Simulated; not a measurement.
Gas-phase electronic energies from the program, PBE0-D4/def2-TZVP geometries. CBS: MP2 limit from def2 TZ/QZ plus the TZ coupled-cluster correction, frozen cores. This one scheme is used for every species. Functionals use def2-TZVPP. Each species was taken in one conformer, which may not be the lowest.

Reaction (silylene formation by 1,1-elimination): `CSS[SiH2]O` → `O[SiH]` + `CSS`

CCSD(T)/CBS gives +258.1 kJ/mol.

(1) Another level gave +241.4 kJ/mol. Which?
A. PBE/def2-TZVPP
B. B2PLYP/def2-TZVPP
C. ωB97X-V/def2-TZVPP
D. LDA (SPW92)/def2-TZVPP

Largest T1 diagnostic among the species: 0.016.

Results:

(1) A. PBE 241.4, ωB97X-V 262.2, B2PLYP 245.5, LDA (SPW92) 277.4 kJ/mol.

From r2SCAN to r2SCAN0 (25 % exact exchange), in def2-TZVPP and without D4, ΔE moves by +4.7 kJ/mol. In def2-TZVPP, CCSD(T) changes the Hartree–Fock value by +10.8 kJ/mol (the triples alone add +4.5 kJ/mol) and MP2 changes it by +33.0 kJ/mol.

CCSD(T)/CBS has its own doubt, a few kJ/mol and more with outer-core shells, so smaller differences from it don't rank the levels.

Wall times of runs on species here (4 to 11 atoms): PBE0-D4/def2-TZVPP single point (3 runs), 0.3 to 3.3 s each; PBE0-D4/def2-TZVP vibrational analysis (3 runs), 6 s to 2.3 min each. They ran on 2 to 4 threads of Arm Neoverse V2 (where recorded). Some hosts were shared, so the times are rough. The program was a development build.
